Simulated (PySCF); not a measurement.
**Simulated characterisation data**

Isolated molecule, one computed conformer, one averaged value for each set of equivalent atoms, no relativistic terms. GIAO PBE0/pcSseg-1 shieldings; J couplings at B3LYP/pcJ-1 (spin–dipole term left out of most H,H and C,H couplings); structure optimised with PBE0-D3(BJ)/def2-SVP; PySCF 2.14.

Referencing at the same level of theory: ¹H (σref 31.27), ¹³C (σref 184.41) vs TMS. Multiplet labels drop J under 1 Hz and among equivalent protons, and merge close values. Unscaled 3J(H,H) run several per cent high. Vicinal couplings that depend on rotamer populations or ring flexing (ring, CH–CH, X–H and H–F types) are those of the one conformer. One-bond C–F couplings are unscaled and too large by tens of Hz. Shifts are as computed. Against solution values, carbons near 30 ppm lie about +2 ppm off and those near 130 ppm about +5 ppm. Of 1211 compounds with measured shifts, 218 miss one by over three times the rms of a fit or turn the order of signals round; such compounds aren't used in these exercises. OH and NH positions are gas-phase values without hydrogen bonding to other molecules.

**1.** SMILES C=CC(=N)C=C, C5H7N. ¹H NMR (400 MHz, computed): δ 10.36 (br s, 1H), 7.27 (dd, J = 18.2, 2.9 Hz, 1H), 6.27 (dd, J = 18.8, 12.0 Hz, 1H), 6.25 (dd, J = 18.2, 11.4 Hz, 1H), 5.97 (d, J = 18.8 Hz, 1H), 5.81 (dd, J = 11.4, 2.9 Hz, 1H), 5.69 (d, J = 12.0 Hz, 1H). ¹³C{¹H} NMR (computed): δ 172.3 (C), 145.4 (CH), 141.6 (CH), 133.0 (CH2), 127.7 (CH2).

**2.** SMILES C=C(C)/C=C/CF, C6H9F. ¹H NMR (400 MHz, computed): δ 6.69 (dtd, J = 17.0, 3.4, 1.3 Hz, 1H), 5.46 (ddt, J = 24.9, 17.0, 3.3 Hz, 1H), 5.32 (m, 1H), 5.32 (m, 1H), 5.12 (dtt, J = 54.1, 3.4, 1.9 Hz, 2H), 1.85 (t, J = 1.6 Hz, 3H). ¹³C{¹H} NMR (computed): δ 148.1 (C), 137.4 (CH, d, J = 14.3 Hz), 131.8 (CH, d, J = 11.8 Hz), 125.7 (CH2), 83.7 (CH2, d, J = 240.9 Hz), 20.3 (CH3).

Wall time of the runs with 13 to 16 atoms in the input: PBE0/pcSseg-1 NMR shielding (2 runs), 12 to 45 s each; B3LYP/pcJ-1 indirect spin-spin coupling (2 runs), 30 s to 2.1 min each. They ran on one thread of Arm Neoverse N1 or Intel Xeon Platinum 8375C. This isn't a like-for-like benchmark. The hosts were shared, so the times are rough.
